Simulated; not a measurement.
Species: U4+. Configuration: [Rn] 5f2.

Method: scalar-relativistic Kohn-Sham, BP86, spin-unpolarised, spherical densities, point nucleus; computed with a radial shooting solver on a logarithmic mesh with Libxc functionals.

Energy parts (hartree):
| part | energy |
|---|---|
| total | -27979.2831 |
| kinetic | 32952.5338 |
| electron-nucleus | -70743.6435 |
| Hartree | 10285.2050 |
| exchange-correlation | -473.3784 |

Orbitals (lengths in bohr, moments of r in powers of bohr; <r^-3> diverges for s and p1/2):
| orbital | occ. | eigenvalue (hartree) | <r> | <r^-3> | <r^2> |
|---|---|---|---|---|---|
| 1s | 2 | -4268.860 | 0.01363 | - | 0.0002612 |
| 2s | 2 | -799.3153 | 0.05726 | - | 0.003904 |
| 2p | 6 | -663.8241 | 0.05340 | 47550 | 0.003496 |
| 3s | 2 | -202.8937 | 0.1478 | - | 0.02501 |
| 3p | 6 | -165.3024 | 0.1521 | 11530 | 0.02685 |
| 3d | 10 | -132.8040 | 0.1383 | 1281 | 0.02236 |
| 4s | 2 | -52.77423 | 0.3201 | - | 0.1155 |
| 4p | 6 | -40.50154 | 0.3449 | 3032 | 0.1350 |
| 4d | 10 | -28.18646 | 0.3580 | 306.7 | 0.1474 |
| 4f | 14 | -15.13695 | 0.3545 | 68.46 | 0.1472 |
| 5s | 2 | -12.83168 | 0.6663 | - | 0.4960 |
| 5p | 6 | -9.03682 | 0.7502 | 717.8 | 0.6312 |
| 5d | 10 | -5.04678 | 0.8796 | 59.33 | 0.8777 |
| 6s | 2 | -3.09978 | 1.442 | - | 2.313 |
| 6p | 6 | -2.14111 | 1.727 | 129.3 | 3.326 |
| 5f | 2 | -1.46528 | 1.324 | 6.328 | 2.084 |
| 6d | 0 | -1.20120 | 2.323 | 7.787 | 6.055 |
| 7s | 0 | -1.10742 | 3.023 | - | 10.14 |
| 7p | 0 | -0.84250 | 3.671 | 30.78 | 14.96 |

The highest occupied level is 5f at -39.872 eV. Summed over all electrons, <r^2> = 47.35 bohr^2, which gives a Langevin (diamagnetic) susceptibility term of -37.5 x 10^-6 cm^3/mol. The density falls to 0.001 e/bohr^3 at r = 3.42 bohr. For comparison, the ionisation energy in NIST's Atomic Spectra Database is 46 eV (theoretical). In exact Kohn-Sham theory the highest level is minus the ionisation energy, but local and semilocal functionals leave it too shallow, through self-interaction and a potential that decays too fast; potentials with the right tail come closer.

Beside tabulated values, note that spin-unpolarised runs miss the spin-polarisation part of the exchange energy of open shells, and scalar-relativistic runs lack spin-orbit coupling.

Cost: the calculation behind this needed 0.28 s of wall time on one thread (processor not recorded).
